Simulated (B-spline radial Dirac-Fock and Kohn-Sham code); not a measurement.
How the binding energies of Cf⁵⁵⁺ add up

System: californium as Cf⁵⁵⁺, configuration [Kr] 4d7; nuclear rms radius 5.8435 fm (A = 251).

The run's input, task.json:

```json
{"items": [{
  "Z": 98,
  "q": 55,
  "cfg": [[1, 0, 2], [2, 0, 2], [2, 1, 6], [3, 0, 2], [3, 1, 6], [3, 2, 10], [4, 0, 2], [4, 1, 6], [4, 2, 7]],
  "A": 251,
  "rrms": 5.8435,
  "do": ["binding"]
}]}
```

Launch: `python xray_run.py task.json out`

Level of theory: Dirac-Fock ΔSCF + Breit + QED; a radial finite-basis atomic code. The model has no electron correlation. Energies are counted from the vacuum level. Subshells whose hole state is unreliable or did not converge are left out.

All terms are in eV, carry their sign (relaxation lowers the binding energy) and add up to the binding energy; ⟨r⟩ is the mean radius of the orbital in the initial state.

| subshell | −ε (Koopmans) | relaxation | Gaunt | retardation | self-energy | vacuum polarisation | binding energy | ⟨r⟩ (bohr) |
| --- | --- | --- | --- | --- | --- | --- | --- | --- |
| 1s | 138904.7 | -75.22 | -667.58 | 65.39 | -443.84 | 122.11 | 137905.5 | 0.012 |
| 2s | 29149.6 | -31.75 | -86.09 | 7.06 | -76.00 | 20.40 | 28983.2 | 0.051 |
| 2p1/2 | 28247.1 | -37.83 | -142.41 | 12.89 | -9.26 | 3.04 | 28073.6 | 0.041 |
| 2p3/2 | 22973.6 | -30.70 | -87.85 | 21.50 | -7.14 | -0.57 | 22868.8 | 0.052 |
| 3s | 9691.6 | -9.13 | -19.05 | 1.68 | -18.26 | 4.93 | 9651.7 | 0.132 |
| 3p1/2 | 9286.9 | -10.37 | -30.42 | 2.29 | -2.75 | 0.82 | 9246.4 | 0.124 |
| 3p3/2 | 8011.6 | -8.11 | -18.71 | 4.72 | -2.05 | -0.18 | 7987.2 | 0.143 |
| 3d5/2 | 7147.4 | -9.86 | -9.95 | 1.45 | 0.42 | -0.19 | 7129.2 | 0.128 |
| 4s | 4388.0 | -1.55 | -6.19 | 0.65 | -5.84 | 1.58 | 4376.6 | 0.270 |
| 4p1/2 | 4198.6 | -1.73 | -9.54 | 0.80 | -0.86 | 0.27 | 4187.5 | 0.266 |
| 4p3/2 | 3786.7 | -1.33 | -5.85 | 1.61 | -0.67 | -0.06 | 3780.4 | 0.294 |
| 4d | 3458.9 | -1.45 | -3.44 | 0.57 | 0.19 | -0.06 | 3454.7 | 0.289 |

For the deepest level, K (1s), the Breit terms make up -0.437 % of the binding energy, QED -0.233 % and orbital relaxation -0.055 %.

Spin-orbit splittings: 2p 5204.8 eV, 3p 1259.2 eV, 4p 407.2 eV.

Going to the tabulated ground configuration of the next ion removes an electron from N4,5 (4d), computed at 3454.7 eV. NIST lists 3424 ± 5 eV as the ionisation energy of this species (theoretical), -30.68 eV from the computed value. Where a p, d or f shell is open in either ion the computed value averages over both j values and all terms, while the table refers to the lowest levels; that difference holds spin-orbit splitting (largest in heavy or highly charged ions), term energies where several electrons share open shells, and correlation, and it can reach 10 % or more.
